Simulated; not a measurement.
Isolated molecules relaxed with PBE0-D4/def2-TZVP; ΔE leaves out vibrations. CCSD(T)/CBS is the MP2 limit (def2-TZVPP, def2-QZVPP) plus CCSD(T) − MP2 in def2-TZVPP, frozen cores. This one scheme is used for every species. Elements past krypton have def2 core potentials. For Sn outer-core shells are correlated without core-valence functions, which leaves a few kJ/mol of doubt a bond. Each species was taken in one conformer, which may not be the lowest.

`CSCS` + `[OH][SnH3]` → `SC[O][SnH3]` + CH₃SH  (substitution at a C–S bond)

CCSD(T)/CBS gives +7.5 kcal/mol.

(1) Another level gave +6.5 kcal/mol. Which?
A. SCS-MP2/def2-TZVPP
B. CCSD(T)/def2-TZVPP
C. HF/def2-TZVPP
D. MP2/def2-TZVPP

Largest T1 diagnostic among the species: 0.014.

Results:

(1) B. CCSD(T)/def2-TZVPP 6.5, MP2/def2-TZVPP 8.4, SCS-MP2/def2-TZVPP 7.4, HF/def2-TZVPP 5.1 kcal/mol.

In def2-TZVPP, CCSD(T) changes the Hartree–Fock value by +1.3 kcal/mol (the triples alone add +0.1 kcal/mol) and MP2 changes it by +3.3 kcal/mol.

CCSD(T)/CBS has its own doubt, a few kJ/mol and more with outer-core shells, so smaller differences from it don't rank the levels.

Wall times of runs on species here (6 to 10 atoms): PBE0-D4/def2-TZVPP single point (4 runs), 0.35 to 5.5 s each; CCSD(T)/def2-TZVPP single point (4 runs), 1.4 s to 2.9 min each. They ran on 2 to 4 threads of Arm Neoverse V1 or Intel Xeon 6975P-C. The hosts were shared with other jobs. The program was a development build.
